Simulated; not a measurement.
Reaction (redistribution): `[SiH3][SiH2]CS` + `B[O][Al]([OH])[F]` → `B[SiH2]CS` + `[OH][Al]([F])[O][SiH3]`

Program: an electronic-structure code. Geometries: PBE0-D4/def2-TZVP. ΔE: electronic, gas phase. CCSD(T)/CBS is the MP2 limit (def2-TZVPP, def2-QZVPP) plus CCSD(T) − MP2 in def2-TZVPP, frozen cores. DFT in def2-TZVPP. One conformer a species, not always the lowest.

CCSD(T)/CBS gives +0.60 eV.

Q: Another level gave +0.81 eV. Which?
A. HF/def2-TZVPP
B. PBE-D4/def2-TZVPP
C. CCSD/def2-TZVPP
D. ωB97M-V/def2-TZVPP

A: B. PBE-D4 0.81, CCSD/def2-TZVPP 0.57, ωB97M-V 0.63, HF/def2-TZVPP 0.44 eV.

Largest T1 diagnostic among the species: 0.013.

In def2-TZVPP, CCSD(T) changes the Hartree–Fock value by +0.17 eV (the triples alone add +0.04 eV) and MP2 changes it by +0.15 eV. From PBE to PBE0 (25 % exact exchange), in def2-TZVPP and without D4, ΔE moves by −0.07 eV.

CCSD(T)/CBS has its own doubt, a few kJ/mol and more with outer-core shells, so smaller differences from it don't rank the levels.

Wall times of runs on species here (8 to 12 atoms): PBE-D4/def2-TZVPP single point (4 runs), 1.5 to 5 s each; PBE0-D4/def2-TZVP vibrational analysis (3 runs), 81 s to 3.8 min each. They ran on 2 to 4 threads of various Arm Neoverse and Intel Xeon processors. The hosts were shared, and the program was a development build.
